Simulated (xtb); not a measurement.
H₃Cl₃HfOSi, charge +2, triplet, geometry from GFN2-xTB of the parent state (such geometries of metal compounds can be far from the true shape) (the multiplicity is a formal guess); GFN1-xTB (xtb 6.7.1).

Here is a job for xtb.
```
$ xtb mol.xyz --gfn 1 --chrg 2 --uhf 2 --json

# file mol.xyz
9

Hf     0.33732398     0.18090763     0.14628208
Cl     1.31948758     0.75671990     2.05459739
Cl    -1.27596727    -1.39460530     0.84325737
Cl    -1.08649797     1.80773222    -0.37521080
O      0.51348368    -0.75829073    -1.52770470
Si    -0.55598941    -1.53378537    -2.42032434
H     -1.49348295    -1.96750349    -1.12879155
H      0.00862674    -2.76794381    -2.95969979
H     -1.39586725    -0.63797744    -3.22258802
```

What the program printed (banner, timings and long lists left out):

```
   ID    Z sym.   atoms
    1   72 Hf     1
    2   17 Cl     2-4
    3    8 O      5
    4   14 Si     6
    5    1 H      7-9

           -------------------------------------------------
          |                Calculation Setup                |
           -------------------------------------------------

molecular fragmentation (1/2 indicates fragments):
111111112
# atoms in fragment 1/2:     8     1
 fragment masses (1/2) :      330.94        1.01
CMA distance (Bohr)    :   6.890
constraining FC (au)   :  0.0500

           -------------------------------------------------
          |                 G F N 1 - x T B                 |
           -------------------------------------------------

          ...................................................
          :                      SETUP                      :
          :.................................................:
          :  # basis functions                  60          :
          :  # atomic orbitals                  55          :
          :  # shells                           23          :
          :  # electrons                        36          :
          :  # halogen bonds                     3          :
          :  max. iterations                   250          :
          :  Hamiltonian                  GFN1-xTB          :
          :  restarted?                      false          :
          :  GBSA solvation                  false          :
          :  PC potential                    false          :
          :  electronic temp.          300.0000000     K    :
          :  accuracy                    1.0000000          :
          :  -> integral cutoff          0.2500000E+02      :
          :  -> integral neglect         0.1000000E-07      :
          :  -> SCF convergence          0.1000000E-05 Eh   :
          :  -> wf. convergence          0.2000000E-04 e    :
          :  Broyden damping             0.4000000          :
          :  net charge                          2          :
          :  unpaired electrons                  2          :
          ...................................................

 iter      E             dE          RMSdq      gap      omega  full diag
   1    -20.6968811 -0.206969E+02  0.898E+00    0.98       0.0  T
   2    -20.6446986  0.521825E-01  0.847E+00    5.33       1.0  T
   3    -21.1072143 -0.462516E+00  0.438E+00    3.33       1.0  T
   4    -20.9749276  0.132287E+00  0.354E+00    0.77       1.0  T
   5    -21.1023215 -0.127394E+00  0.334E+00    2.03       1.0  T
   6    -21.1416665 -0.393450E-01  0.193E+00    1.69       1.0  T
   7    -21.1626465 -0.209800E-01  0.216E+00    2.01       1.0  T
   8    -21.1909584 -0.283119E-01  0.120E+00    2.35       1.0  T
   9    -21.1945559 -0.359753E-02  0.105E+00    2.33       1.0  T
  10    -21.1981308 -0.357486E-02  0.956E-01    2.31       1.0  T
  11    -21.2140031 -0.158723E-01  0.487E-01    2.28       1.0  T
  12    -21.1788614  0.351416E-01  0.142E+00    2.17       1.0  T
  13    -21.2073887 -0.285273E-01  0.704E-01    2.19       1.0  T
  14    -21.2068025  0.586173E-03  0.734E-01    2.23       1.0  T
  15    -21.2100879 -0.328541E-02  0.612E-01    2.20       1.0  T
  16    -21.2163983 -0.631037E-02  0.180E-01    2.21       1.0  T
  17    -21.2168628 -0.464470E-03  0.893E-02    2.21       1.0  T
  18    -21.2170062 -0.143431E-03  0.165E-02    2.21       2.0  T
  19    -21.2170082 -0.194371E-05  0.126E-02    2.21       2.6  T
  20    -21.2170103 -0.213535E-05  0.641E-03    2.21       5.2  T
  21    -21.2170111 -0.767570E-06  0.689E-04    2.21      48.4  T
  22    -21.2170110  0.220018E-07  0.128E-03    2.21      26.0  T
  23    -21.2170111 -0.309333E-07  0.138E-04    2.21     241.8  T
  24    -21.2170111 -0.360870E-09  0.101E-05    2.21    3304.5  T

   *** convergence criteria satisfied after 24 iterations ***

 transition dipole moment (au) for excitation:          18          19
     X       Y       Z
[...]
         :: total energy             -21.128993537318 Eh    ::
[...]
         8        2.0000           -0.8757640             -23.8308
         9        2.0000           -0.8521116             -23.1871
        10        2.0000           -0.8320348             -22.6408
        11        2.0000           -0.8211309             -22.3441
        12        2.0000           -0.8176440             -22.2492
        13        2.0000           -0.8068778             -21.9563
        14        1.9999           -0.8015604             -21.8116
        15        1.9992           -0.7995012             -21.7555
        16        1.9005           -0.7948407             -21.6287
        17        1.6332           -0.7932661             -21.5859
        18        1.4672           -0.7926225             -21.5684
        19        1.0000           -0.7538712             -20.5139 (HOMO)
        20                         -0.6726859             -18.3047 (LUMO)
        21                         -0.6659046             -18.1202
        22                         -0.6471966             -17.6111
        23                         -0.6418655             -17.4660
        24                         -0.6173069             -16.7978
        25                         -0.5322948             -14.4845
        26                         -0.5258602             -14.3094
        27                         -0.4835757             -13.1588
        28                         -0.4291192             -11.6769
        29                         -0.4189181             -11.3993
        30                         -0.4177696             -11.3681
       ...                                ...                  ...
        55                          1.0583970              28.8004
      -------------------------------------------------------------
                  HL-Gap            0.0811853 Eh            2.2092 eV
             Fermi-level           -0.7530130 Eh          -20.4905 eV

  Mulliken/CM5 charges         n(s)   n(p)   n(d)
     1Hf    1.29089  1.84719   0.655  1.156  0.898
     2Cl    0.10050 -0.02422   1.837  5.068 -0.006
     3Cl    0.09131 -0.00252   1.863  5.050 -0.005
     4Cl    0.04657 -0.07685   1.834  5.125 -0.006
     5O    -0.53001 -0.73744   1.632  4.898  0.000
     6Si    0.62424  0.37687   1.249  1.283  0.844
     7H     0.10684  0.17259   0.893  0.000  0.000
     8H     0.15142  0.23952   0.849  0.000  0.000
     9H     0.11823  0.20486   0.882  0.000  0.000

Wiberg/Mayer (AO) data.
largest (>0.10) Wiberg bond orders for each atom

 ---------------------------------------------------------------------------
     #   Z sym  total        # sym  WBO       # sym  WBO       # sym  WBO
 ---------------------------------------------------------------------------
     1  72 Hf   4.330 --     4 Cl   1.239     2 Cl   1.235     3 Cl   0.944
                             5 O    0.703     6 Si   0.142
     2  17 Cl   1.408 --     1 Hf   1.235
     3  17 Cl   1.573 --     1 Hf   0.944     7 H    0.288     6 Si   0.166
     4  17 Cl   1.428 --     1 Hf   1.239
     5   8 O    2.356 --     6 Si   1.555     1 Hf   0.703
     6  14 Si   3.866 --     5 O    1.555     9 H    0.732     8 H    0.717
                             7 H    0.534     3 Cl   0.166     1 Hf   0.142
     7   1 H    0.918 --     6 Si   0.534     3 Cl   0.288
     8   1 H    0.802 --     6 Si   0.717
     9   1 H    0.824 --     6 Si   0.732
 ---------------------------------------------------------------------------

Topologies differ in total number of bonds
Writing topology from bond orders to xtbtopo.mol

 dipole moment from electron density (au)
     X       Y       Z
  -0.4760  -2.0925  -2.8798  total (Debye):    9.128

           -------------------------------------------------
          | TOTAL ENERGY              -21.128993537318 Eh   |
          | GRADIENT NORM               0.054654769531 Eh/α |
          | HOMO-LUMO GAP               2.209164981006 eV   |
           -------------------------------------------------

normal termination of xtb
```
